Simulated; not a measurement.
Reactions of `CSB(C)O`.

Computed with an electronic-structure code on PBE0-D4/def2-TZVP structures; ΔE is electronic, products minus reactants. CCSD(T)/CBS adds triple-zeta CCSD(T) − MP2 to the extrapolated MP2 energy (def2 sets, frozen cores). This one scheme is used for every species. Functionals use def2-TZVPP. def2 core potentials past Kr. For In outer-core shells are correlated without core-valence functions, which leaves a few kJ/mol of doubt a bond. One conformer a species, not always the lowest.

```json
{"reaction": "`CSB(C)O` + `[SiH3]OBS` → `CSBO[SiH3]` + `CSBO`", "CCSD(T)/CBS(def2) (kJ/mol)": "58"}
{"reaction": "`CSB(C)O` + `CO[SiH2]S[SiH2]O` → `CO[SiH2]S[SiH2]OC` + `CSBO`", "CCSD(T)/CBS(def2) (kJ/mol)": "122"}
{"reaction": "`CSB(C)O` + CH₃OH → `CB(O)CO` + CH₃SH", "CCSD(T)/CBS(def2) (kJ/mol)": "?"}
{"reaction": "`CSB(C)O` + `O[SiH](F)O[SiH2]F` → `CO[SiH](F)O[SiH2]F` + `CB(O)S`", "CCSD(T)/CBS(def2) (kJ/mol)": "47"}
{"reaction": "`CSB(C)O` + CH₄ → `CB(C)O` + CH₃SH", "CCSD(T)/CBS(def2) (kJ/mol)": "?"}
{"reaction": "`CSB(C)O` + `[OH][InH][Cl]` → `C[O][InH][Cl]` + `CB(O)S`", "CCSD(T)/CBS(def2) (kJ/mol)": "51"}
```

Task: Fill in the missing values. (Best estimate.)

Result: The calculation gave: `CSB(C)O` + CH₃OH → `CB(O)CO` + CH₃SH: +78.7 kJ/mol; `CSB(C)O` + CH₄ → `CB(C)O` + CH₃SH: +75.1 kJ/mol.

Largest T1 diagnostic: 0.016, for `C[O][InH][Cl]`.

Wall-clock times of runs on species here (5 to 17 atoms): PBE0-D4/def2-TZVPP single point (16 runs), 0.25 to 4.9 s each on 2 to 4 threads, plus one NVIDIA H100 GPU for 3 of the runs; PBE0-D4/def2-TZVP vibrational analysis (12 runs), 1.7 s to 3.3 min each on 2 to 4 threads. They ran on various AMD EPYC, Arm Neoverse and Intel Xeon processors (where recorded). Some hosts and some GPUs were shared with other jobs. The program was a development build.
